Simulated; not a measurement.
Reaction (ligand exchange at the Si–C bond): `F[SiH2][CH2][SnH2][F]` + `C=N` → `C=N[SiH2]F` + `[CH3][SnH2][F]`

Isolated molecules relaxed with PBE0-D4/def2-TZVP; ΔE leaves out vibrations. CBS: MP2 limit from def2 TZ/QZ plus the TZ coupled-cluster correction, frozen cores. This one scheme is used for every species. Functionals use def2-TZVPP. B3LYP here is the variant with VWN-RPA as its local correlation; programs differ in this. def2 core potentials past Kr. For Sn outer-core shells are correlated without core-valence functions, which leaves a few kJ/mol of doubt a bond. Each species was taken in one conformer, which may not be the lowest.

**Question.** Is it downhill or uphill in electronic energy at CCSD(T)/CBS, and by how much? (Estimate.)

**Answer.** The calculation gave: Downhill: ΔE = -35.6 kJ/mol.

**Question.** What do these levels give: PBE-D4, B3LYP-D4, B2PLYP, PBE0, SCS-MP2/def2-TZVPP, SCS-MP2/def2-QZVPP? (An estimate is asked.)

**Answer.** The calculation gave: PBE-D4 -37.6, B3LYP-D4 -44.5, B2PLYP -45.2, PBE0 -40.0, SCS-MP2/def2-TZVPP -40.2, SCS-MP2/def2-QZVPP -40.4 kJ/mol.

Largest T1 diagnostic among the species: 0.013.

In def2-TZVPP, CCSD(T) changes the Hartree–Fock value by +17.2 kJ/mol (the triples alone add +1.7 kJ/mol) and MP2 changes it by +14.7 kJ/mol. The D4 term adds +4.3 kJ/mol with B3LYP and +2.5 kJ/mol with PBE0; it sums over pairs of atoms, weighted by their polarisabilities, and B3LYP, whose exchange is more repulsive, gets the larger term.

Wall times of runs on species here (5 to 11 atoms): PBE-D4/def2-TZVPP single point (4 runs), 1.2 to 4.2 s each; B3LYP-D4/def2-TZVPP single point (4 runs), 0.95 to 9.5 s each; CCSD(T)/def2-QZVPP single point, 21 s; PBE0-D4/def2-TZVP vibrational analysis (3 runs), 11 to 89 s each. They ran on 2 threads of AMD EPYC 7R13 or Arm Neoverse V2 (where recorded). Some hosts were shared, and the program was a development build.
